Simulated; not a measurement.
Reactions of C$_{2}$H$_{6}$FGaO (`[CH3][GaH][O]CF`).

Computed with an electronic-structure code on PBE0-D4/def2-TZVP structures; ΔE is electronic, products minus reactants. CBS: MP2 limit from def2 TZ/QZ plus the TZ coupled-cluster correction, frozen cores. This one scheme is used for every species. For Ga outer-core shells are correlated without core-valence functions, which leaves a few kJ/mol of doubt a bond. Scalar relativity is left out up to krypton. One conformer a species, not always the lowest.

```tsv
reaction	HF/CBS(def2) (kJ/mol)	CCSD(T)/CBS(def2) (kJ/mol)
`[CH3][GaH][O]CF` + `SS` → `[CH3][GaH][S]S` + `OCF`	-15	-26
`[CH3][GaH][O]CF` + `N=C[SiH3]` → `[CH3][GaH]/[N]=C\[SiH3]` + `OCF`	54	42
`[CH3][GaH][O]CF` + H₂S → `[CH3][GaH][SH]` + `OCF`	-27	-29
`[CH3][GaH][O]CF` + BH₃ → `[BH2][GaH][CH3]` + `OCF`	103	89
```

Largest T1 diagnostic: 0.015, for `[CH3][GaH]/[N]=C\[SiH3]`.

Wall-clock times of runs on species here: PBE0-D4/def2-TZVP vibrational analysis (7 runs), 2.9 s to 2 min each. They ran on 2 threads of AMD EPYC 7R13 or Arm Neoverse V2 (where recorded). Some shared hosts; development build.
